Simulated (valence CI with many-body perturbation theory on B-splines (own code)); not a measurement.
Results of a calculation; reference values are marked as such.
## Pa⁷⁵⁺: magnetic and hyperfine properties of the levels

Level of theory: relativistic CI+MBPT: six valence electrons over a frozen Dirac-Fock core [Ne], a basis of 9 s, 9 p, 8 d, 6 f, 3 g, 1 h functions for each j, with the one-electron correlation potential Σ1 (screened to all orders), the two-electron term Σ2, the three-electron term Σ3, Breit, model QED; selected single and double excitations, second order for the rest, scaled by the run's own slope (own B-spline code, finite nucleus).

No measured spectrum was set against this ion. As an estimate, large intervals hold to a few tenths of a per cent, small ones and those within an open d or f shell to about a per cent. Among the levels kept, up to 1200 cm⁻¹ of a level comes from second order outside the variational space, and about a tenth of that is noise between levels of different J, which matters for small intervals.

A/g_I is the dipole constant over the nuclear g factor μ/I (μ in nuclear magnetons, uniformly magnetised nucleus), B/Q the quadrupole constant per barn. Both hold the static response of the core; the bare values leave it out. Large factors of s and p1/2 electrons are usually good to 5 to 10 %; those of open d and f shells near neutrality can be off by tens of per cent, and small factors of p3/2, d and f electrons come from cancelling terms and can be off by a factor of two or in sign, in half-filled shells by more. B is blank for J = 1/2, where it vanishes, and for nearly pure S terms. Energies count from the lowest level. Levels with J = 0 are left out.

Levels are named by their leading jj configuration (3d3/2^4 stands for four electrons in 3d with j = 3/2), which in mixed levels can hold well under half, so a name can repeat and another be missing. Letters in brackets count levels of one name in rising energy.

```tsv
Level	E (eV)	g	A/g_I (MHz)	A/g_I bare	B/Q (MHz/b)	B/Q bare
(3s^2 3p1/2^2 3p3/2^2) J=2	0.0	1.317	434000	431000	35000	34600
(3s^2 3p1/2^2 3p3/2 3d3/2) J=2	307.5	1.038	334000	337000	-5430	-5140
(3s^2 3p1/2^2 3p3/2 3d3/2) J=3	319.3	1.061	332000	335000	1050000	1040000
(3s^2 3p1/2^2 3p3/2 3d3/2) J=1	319.4	1.071	326000	330000	-424000	-422000
(3s^2 3p1/2^2 3p3/2 3d5/2) J=4	521.2	1.235	217000	219000	1060000	1050000
(3s^2 3p1/2^2 3p3/2 3d5/2) J=2	532.5	1.209	121000	126000	-599000	-591000
(3s^2 3p1/2^2 3p3/2 3d5/2) J=3	555.2	1.207	191000	194000	-85400	-81400
(3s^2 3p1/2^2 3p3/2 3d5/2) J=1	570.7	1.060	-169000	-158000	135000	135000
(3s^2 3p1/2^2 3d3/2^2) J=2	628.6	0.760	235000	243000	4200	4390
(3s^2 3p1/2^2 3d3/2 3d5/2) J=3	849.5	1.064	132000	137000	44100	44800
(3s^2 3p1/2^2 3d3/2 3d5/2) J=2	863.7	1.155	103000	108000	-78500	-80600
(3s^2 3p1/2^2 3d3/2 3d5/2) J=4	869.1	1.040	144000	150000	295000	302000
(3s^2 3p1/2^2 3d3/2 3d5/2) J=1	871.2	1.491	-17200	-13700	57900	59100
(3s^2 3p1/2 3p3/2^3) J=1	966.5	1.483	-906000	-886000	-460000	-455000
(3s^2 3p1/2 3p3/2^3) J=2	978.0	1.139	1790000	1760000	-957000	-946000
(3s^2 3p1/2^2 3d5/2^2) J=4	1081.4	1.173	91300	96300	132000	134000
(3s^2 3p1/2^2 3d5/2^2) J=2	1094.3	1.191	90400	95700	-86300	-88100
(3s 3p1/2^2 3p3/2^3) J=2	1224.7	1.449	3900000	3840000	-838000	-829000
(3s^2 3p1/2 3p3/2^2 3d3/2) J=1 [a]	1245.4	1.175	-2060000	-2010000	-319000	-316000
(3s^2 3p1/2 3p3/2^2 3d3/2) J=2 [a]	1260.5	1.026	882000	875000	-460000	-456000
(3s^2 3p1/2 3p3/2^2 3d3/2) J=1 [b]	1267.6	1.028	873000	865000	-185000	-184000
(3s^2 3p1/2 3p3/2^2 3d3/2) J=3 [a]	1270.4	1.049	867000	861000	45200	46600
(3s^2 3p1/2 3p3/2^2 3d3/2) J=4	1279.1	1.030	1030000	1020000	167000	170000
(3s^2 3p1/2 3p3/2^2 3d3/2) J=2 [b]	1298.4	0.786	1530000	1520000	551000	550000
(3s^2 3p1/2 3p3/2^2 3d3/2) J=3 [b]	1316.5	1.150	66700	72900	87800	88600
(3s^2 3p1/2 3p3/2^2 3d3/2) J=2 [c]	1328.8	1.239	890000	880000	-102000	-104000
(3s^2 3p1/2 3p3/2^2 3d3/2) J=1 [c]	1338.0	1.347	91900	96400	481000	477000
(3s^2 3p1/2 3p3/2^2 3d3/2) J=1 [d]	1354.8	0.985	-1340000	-1300000	-356000	-351000
(3s^2 3p1/2 3p3/2^2 3d5/2) J=4 [a]	1468.9	1.291	-276000	-266000	259000	261000
(3s^2 3p1/2 3p3/2^2 3d5/2) J=3 [a]	1469.3	1.306	-464000	-450000	109000	110000
(3s^2 3p1/2 3p3/2^2 3d5/2) J=4 [b]	1484.9	1.166	896000	887000	50000	51600
(3s^2 3p1/2 3p3/2^2 3d5/2) J=5	1488.3	1.179	803000	796000	190000	192000
(3s^2 3p1/2 3p3/2^2 3d5/2) J=1 [a]	1491.5	0.849	2550000	2520000	22200	22400
(3s 3p1/2^2 3p3/2^2 3d3/2) J=2	1512.2	1.383	3110000	3070000	-263000	-264000
```

(1) Take the isotope of mass number 231, with I = 3/2, μ = 1.99 μN and Q = -1.72 b. What is the hyperfine structure of (3s^2 3p1/2^2 3p3/2 3d3/2) J=2?

## Answers

(1) From the table A = 443000 MHz, B = 9330 MHz. Shifts from the centre of gravity in MHz: F = 1/2: -1990000, F = 3/2: -1330000, F = 5/2: -227000, F = 7/2: 1330000.

Timing: the run behind this took 6.9 min of wall time on one thread of Intel Xeon at 2.3 GHz. The host was shared with other jobs, which can slow a run.
